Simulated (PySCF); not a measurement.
**Potential energy of TlAt along the bond**

Set-up: basis Tl cc-pVDZ-PP with ECP60, At cc-pVDZ-PP with ECP60; scalar-relativistic core potentials; PySCF 2.14. Energies in eV from Tl + At in their ground configurations at the same level. State: ¹Σ⁺ (singlet), closed shell.

Curves on a restricted Hartree–Fock reference rise too fast on stretching and do not dissociate correctly.

```csv
R (Å),RHF-CCSD(T),r²SCAN,BLYP,M06-2X
2.535,,-2.521,-2.274,-2.095
2.653,-2.613,-3.006,-2.813,-2.590
2.771,-2.895,-3.265,-3.119,-2.859
2.860,-2.999,-3.354,-3.240,-2.957
2.948,-3.036,-3.379,-3.295,-2.991
3.036,-3.022,-3.357,-3.300,-2.976
3.154,-2.947,-3.274,-3.251,-2.903
3.302,-2.796,-3.116,-3.132,-2.755
3.479,-2.566,-2.885,-2.940,-2.531
3.715,,-2.553,-2.655,-2.201
```

Task: Put a parabola through the three lowest points of the RHF-CCSD(T) curve and estimate Re, k and ωe (reduced mass 103.7 u; 1 eV/Å² = 0.16022 mdyn/Å; ωe = 1302.8·√(k/μ) cm⁻¹).

Result: Through R = 2.86, 2.948, 3.036 Å the second-order coefficient is 3.29 eV/Å², so Re ≈ 2.968 Å, k ≈ 1.06 mdyn/Å and ωe ≈ 131 cm⁻¹. A polynomial fit of higher order to the unrounded RHF-CCSD(T) energies gives Re = 2.964 Å, k = 0.967 mdyn/Å, ωe = 126 cm⁻¹; anharmonicity and rounding make the difference.

The higher-order fit for each curve: RHF-CCSD(T): Re = 2.964 Å, ωe = 126 cm⁻¹, De = 3.04 eV; r²SCAN: Re = 2.946 Å, ωe = 126 cm⁻¹, De = 3.38 eV; BLYP: Re = 3.002 Å, ωe = 118 cm⁻¹, De = 3.30 eV; M06-2X: Re = 2.961 Å, ωe = 124 cm⁻¹, De = 2.99 eV.

Correlated steps freeze 8 core orbitals. Correlated levels converge slowly with the basis: in double zeta they bind strong bonds too weakly, by up to about 1 eV, and carry superposition errors of some tenths. These are scalar-relativistic numbers at best; spin–orbit coupling would shift them, the dissociation energy most. Where the molecule has an RHF reference, its open-shell atoms are computed with UHF.
